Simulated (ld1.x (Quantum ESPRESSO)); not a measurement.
## K: RRKJ pseudisation with LDA (PZ), scalar-relativistic reference atom.

```json
{
  "Element": "K (Z = 19)",
  "Generator": "ld1.x (Quantum ESPRESSO) 7.5",
  "Type": "norm-conserving RRKJ (Kleinman–Bylander form)",
  "Functional": "LDA (PZ)",
  "Relativity": "scalar-relativistic",
  "Frozen core": "[Ne] 3s2",
  "Valence charge": "7",
  "Reference configuration": "3p6 3d0.5 4s0.5 4p0",
  "Partial waves": "4s (bound): rc 3.30 bohr; 3p (bound): rc 1.15 bohr; 3d (bound): rc 4.20 bohr",
  "Local potential": "all-electron potential smoothed inside 1.05 bohr (lloc = -1)",
  "Core correction": "none"
}
```

**Question.** Does this generation succeed?

**Answer.** No. ld1.x (Quantum ESPRESSO) 7.5 stopped with "compute_chi: n is too large": the Bessel-function wave could not be built (negative determinant in compute_phi), and the routine for χ then failed on it.

The calculation behind this lasted 0.12 s of wall time on one thread (processor not recorded).
